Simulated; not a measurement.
A set of 12 reactions (isomerisation), with CCSD(T)/CBS values in kJ/mol:

```csv
reaction,ΔE
`C[O][V]([CH3])(=[NH])[OH]` → `C[O][V]([CH3])([NH2])=[O]`,-55.3
`N=C(S)CO` → `N=CSCO`,16.0
`CO[Si](C)O`• → `CO[SiH]OC`•,110.9
`BOC[SiH2]C` → `BC(O)[SiH2]C`,131.2
`C=C[SiH](F)OC` → `C/C([SiH3])=C(/O)F`,303.4
`B[SiH2]B(C)[SiH3]` → `B[SiH2]B[SiH2]C`,8.4
`[SiH3]O[SiH2]O[SiH3]` → `O[SiH](O)[SiH2][SiH3]`,207.7
`COCC=O` → `CO/C=C/O`,32.8
`[CH3][GeH]1[CH]=[C]1O` → `C=[C]([GeH3])C=O`,-91.9
`C[SiH2][Se]C#N` → `C1=N[SiH2]C[Se]1`,2.7
`CS[SiH2]O[SiH3]` → `O[SiH2]SC[SiH3]`,115.3
`C=CC1=CC1` → `C#CC(=C)C`,-77.8
```

Gas-phase electronic energies from the program, PBE0-D4/def2-TZVP geometries. CBS: MP2 limit from def2 TZ/QZ plus the TZ coupled-cluster correction, frozen cores. Double bonds are as drawn, so ΔE can hold a change between cis and trans. Functionals use def2-TZVPP. B3LYP here is the variant with VWN-RPA as its local correlation; programs differ in this. Open shells (•) are unrestricted, without spin–orbit coupling. For Ge, Se, V outer-core shells are correlated without core-valence functions, which leaves a few kJ/mol of doubt a bond. Scalar relativity is left out up to krypton. Each species was taken in one conformer, which may not be the lowest.

**Question.** Give the mean, mean absolute and largest difference (level minus CCSD(T)/CBS, kJ/mol) for: PBE-D4, r2SCAN-D4, PBE0-D4, B3LYP-D4, B2PLYP, PBE0, B3LYP, HF/def2-TZVPP, SCS-MP2/def2-TZVPP, CCSD(T)/def2-TZVPP, HF/def2-QZVPP, SCS-MP2/def2-QZVPP, MP2/CBS(def2), CCSD/CBS(def2). (An estimate is asked.)

**Answer.** The program gave:
```json
{"level": "PBE-D4", "mean": "-11.6", "mean absolute": "17.9", "largest": "-56.7"}
{"level": "r2SCAN-D4", "mean": "-5.4", "mean absolute": "9.0", "largest": "-28.9"}
{"level": "PBE0-D4", "mean": "-7.5", "mean absolute": "13.7", "largest": "-39.8"}
{"level": "B3LYP-D4", "mean": "-3.4", "mean absolute": "6.0", "largest": "-18.2"}
{"level": "B2PLYP", "mean": "-0.3", "mean absolute": "5.4", "largest": "-10.9"}
{"level": "PBE0", "mean": "-7.0", "mean absolute": "13.4", "largest": "-39.7"}
{"level": "B3LYP", "mean": "-2.2", "mean absolute": "6.1", "largest": "-14.8"}
{"level": "HF/def2-TZVPP", "mean": "7.4", "mean absolute": "21.2", "largest": "58.9"}
{"level": "SCS-MP2/def2-TZVPP", "mean": "3.6", "mean absolute": "7.3", "largest": "25.0"}
{"level": "CCSD(T)/def2-TZVPP", "mean": "-1.0", "mean absolute": "3.2", "largest": "-8.2"}
{"level": "HF/def2-QZVPP", "mean": "8.2", "mean absolute": "22.1", "largest": "64.7"}
{"level": "SCS-MP2/def2-QZVPP", "mean": "4.4", "mean absolute": "6.8", "largest": "26.6"}
{"level": "MP2/CBS(def2)", "mean": "3.6", "mean absolute": "3.9", "largest": "13.7"}
{"level": "CCSD/CBS(def2)", "mean": "2.1", "mean absolute": "3.1", "largest": "8.5"}
```

The largest T1 diagnostic in the set is 0.030, for `C[O][V]([CH3])([NH2])=[O]` (customary mark 0.02).

CCSD(T)/CBS is a level of theory with its own doubt, and the functionals carry their triple-zeta basis error, so these figures describe this set and don't rank the functionals.

Wall times of runs on species here (10 to 15 atoms): PBE-D4/def2-TZVPP single point (24 runs), 1.6 to 46 s each on 2 to 4 threads, plus one NVIDIA H100 GPU for 4 of the runs; PBE0-D4/def2-TZVPP single point (24 runs), 1.6 to 25 s each on 2 to 4 threads, plus one NVIDIA H100 GPU for 4 of the runs; B3LYP-D4/def2-TZVPP single point (24 runs), 2.6 to 35 s each on 2 to 4 threads, plus one NVIDIA H100 GPU for 4 of the runs; MP2/def2-QZVPP single point (24 runs), 2.9 to 57 s each on 2 to 4 threads, plus one NVIDIA H100 GPU for 6 of the runs; CCSD(T)/def2-TZVPP single point (24 runs), 7 s to 9.3 min each on 2 to 4 threads, plus one NVIDIA H100 GPU for 6 of the runs; PBE0-D4/def2-TZVP vibrational analysis (8 runs), 2 to 5.4 min each on 2 to 4 threads, plus one NVIDIA H100 GPU for 2 of the runs. They ran on various AMD EPYC, Arm Neoverse and Intel Xeon processors (where recorded). Some hosts and some GPUs were shared with other jobs. The program was a development build.
